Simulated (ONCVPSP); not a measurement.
Logarithmic derivatives: plutonium (Pu), ONCV

```
Element                 : Pu
Generator               : ONCVPSP 4.0.1
Type                    : optimised norm-conserving Vanderbilt (ONCV)
Functional              : LDA (Perdew-Zunger)
Relativity              : scalar-relativistic
Frozen core             : [Rn]
Valence charge          : 8
Reference configuration : 5f6 7s2
Partial waves           : 7s: rc 3.20 bohr, ncon 3, nbas 7, qcut 1.9 1/bohr, 3 projectors, debl 3 Ha; p scattering state at 0.03 Ha: rc 3.15 bohr, ncon 3, nbas 7, qcut 2.6 1/bohr, 2 projectors, debl 1 Ha; d scattering state at 0.28 Ha: rc 3.25 bohr, ncon 4, nbas 7, qcut 2.8 1/bohr, 2 projectors, debl 2.6 Ha; 5f: rc 1.50 bohr, ncon 4, nbas 9, qcut 11.8 1/bohr, 1 projector
Local potential         : polynomial inside 1.40 bohr (lpopt 5, dvloc0 1 Ha)
Core correction         : none
```

In the d channel the program set the typed energies aside and used 0.050, 2.650 Ha.

The phase is arctan(r·R′/R) of the radial function R(r), unwrapped; energies in Ha, scanned from -2 to 5 Ha. A pole is an energy at which the radial function vanishes at the test radius. The pseudo phase is shifted by a multiple of π to meet the all-electron one at the reference energy, and phase errors are pseudo minus all-electron; the curves can meet again beyond the range given. Levels narrower than the energy grid can be missing from the lists of poles.

For each channel, where are the poles, and over which energies does the pseudopotential scatter like the atom?

```csv
channel,radius (bohr),reference energy (Ha),"poles, all-electron","poles, pseudo",unbroken range about the reference energy with phases within 0.05 rad,phase error 1 Ha above the reference energy (rad)
s,3.25,-0.15,"-1.80, 0.83, 4.16","0.81, 4.12",-1.7 to 2.1,-0.004
p,3.19,0.03,"-0.76, 1.71","-0.61, 1.73, 3.00",-0.5 to 2.6,+0.000
d,3.31,0.05,"0.31, 2.64","0.31, 2.64",below 1.1,+0.030
f,1.52,-0.08,1.16,1.20,below 3.1,+0.004
```

Note: ghosts flagged at negative energy: s at -59.7 eV, p at -18.2 eV, d at -129.8 eV; GHOST(+) flagged for p at 81.6 eV, s at 137.2 eV. A true bound ghost makes a file unfit for plane-wave use.

Phases in the d channel:

```
E (Ha)  all-electron  pseudo
 -1.98         1.386   1.386
 -1.62         1.361   1.361
 -1.26         1.321   1.322
 -0.90         1.250   1.250
 -0.54         1.062   1.063
 -0.18        -0.254  -0.252
  0.18        -1.466  -1.465
  0.54        -1.709  -1.708
  0.90        -2.040  -2.030
  1.26        -3.750  -3.713
  1.62        -4.447  -4.442
  1.98        -4.597  -4.596
  2.34        -4.669  -4.669
  2.70        -4.720  -4.720
  3.06        -4.770  -4.769
  3.42        -4.836  -4.831
  3.78        -4.979  -4.948
  4.14        -5.864  -5.402
  4.50        -7.490  -7.232
  4.86        -7.693  -7.614
```

The phases are scanned on a grid, which can step over a narrow ghost, so a range of agreement may be shorter than given.

Cost: the ONCVPSP run behind this needed 7 s (wall time) on one thread (processor not recorded).
